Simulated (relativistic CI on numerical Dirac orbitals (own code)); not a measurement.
# Radial parameters of Lr XXVI

Calculated at this level of theory: Dirac-Coulomb-Breit CI, separate exchange-only KLI orbitals for each configuration, a model potential for QED, unscaled Slater integrals (own radial code, finite nucleus).

Slater integrals F^k, G^k are unscaled and averaged over j, outside the closed core [Kr] 4d10 4f14; ζ comes from projecting the Hamiltonian with its Breit term on Σ l·s of the shell.

- 5s²5p⁶5d⁹5f: ζ(5d) = 66854, F^2(5d,5f) = 151600, F^4(5d,5f) = 103370, G^1(5d,5f) = 187880, G^3(5d,5f) = 120410, G^5(5d,5f) = 87880, ζ(5f) = 10551 cm⁻¹; <r>(5d) = 0.6408, <r^2>(5d) = 0.4618, <r>(5f) = 0.7065, <r^2>(5f) = 0.566 (bohr units).
- 5s²5p⁶5d⁹6s: ζ(5d) = 67271, G^2(5d,6s) = 41759 cm⁻¹; <r>(5d) = 0.6395, <r^2>(5d) = 0.46, <r>(6s) = 0.9282, <r^2>(6s) = 0.9556 (bohr units).
- 5s²5p⁶5d⁹5g: ζ(5d) = 67045, F^2(5d,5g) = 140480, F^4(5d,5g) = 92949, G^2(5d,5g) = 122370, G^4(5d,5g) = 86801, G^6(5d,5g) = 65903, ζ(5g) = 394.31 cm⁻¹; <r>(5d) = 0.6403, <r^2>(5d) = 0.4612, <r>(5g) = 0.805, <r^2>(5g) = 0.7317 (bohr units).

Averages of the first 10 configurations, taken without configuration mixing, which lowers the lowest level and can move excited configurations by several eV; other configurations of the list can lie among them:

| Configuration | Parity | States | Average energy above the lowest level (eV) |
| --- | --- | --- | --- |
| 5s²5p⁶5d¹⁰ | even | 1 | 0.0 |
| 5s²5p⁶5d⁹5f | odd | 140 | 173.1 |
| 5s²5p⁶5d⁹6s | even | 20 | 170.6 |
| 5s²5p⁶5d⁹5g | even | 180 | 336.4 |
| 5s²5p⁵5d¹⁰5f | even | 84 | 373.1 |
| 5s²5p⁶5d⁹6p | odd | 60 | 241.4 |
| 5s²5p⁵5d¹⁰5g | odd | 108 | 536.9 |
| 5s²5p⁶5d⁹6d | even | 100 | 321.3 |
| 5s5p⁶5d¹⁰5f | odd | 28 | 552.2 |
| 5s²5p⁵5d¹⁰6s | odd | 12 | 371.7 |

The calculation behind this needed 0.69 s on one thread of Intel Xeon 6975P-C (Granite Rapids). The host was shared, so the time is rough.
